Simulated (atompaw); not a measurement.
**tin: PAW (atompaw) pseudisation with PBE, scalar-relativistic reference atom.**

atompaw 4.2.0.5 input, output lines left out:

```
Sn 50
GGA-PBE scalarrelativistic loggrid 1500 logderivrange -3 5 201
5 5 4 0 0 0
5 1 1.5
0 0 0
c
c
c
c
v
c
c
c
v
c
c
1
2.65 2.05 2.40 1.65
y
-0.5
n
y
2.8
n
custom polynom2 7 10 vanderbiltortho sinc
bessel
2.65
2.50
2.65
2.65
```

All-electron outer shells of the reference configuration (PBE, scalar-relativistic, ld1.x):

| shell | level (eV) | outermost node (bohr) | outermost maximum (bohr) |
| --- | --- | --- | --- |
| 4d | -29.61 | 0.39 | 0.88 |
| 5s | -14.02 | 0.98 | 1.99 |
| 5p | -6.83 | 1.09 | 2.49 |

Q: Does the generator finish with these settings?

A: Yes, a potential is produced.

Q: Estimate the cutoffs (Ry, on a coarse ladder) from which the occupation-weighted sum of valence levels, in a spherical-Bessel basis at the reference potential, stays within 10 and 1 mRy of its value at 400 Ry.

A: 10 Ry and 25 Ry.

Q: Does the potential have ghost states?

A: No extra level below or beside the all-electron valence levels (s, p, d, f tested).

Q: Is the overlap operator S = 1 + Σ q|β⟩⟨β| positive definite (Bessel basis up to 400 Ry)?

A: Yes: its lowest eigenvalue is 0.45 (s channel).

Time and hardware: the atompaw run behind this took 1.5 s of wall time on one thread (processor not recorded).
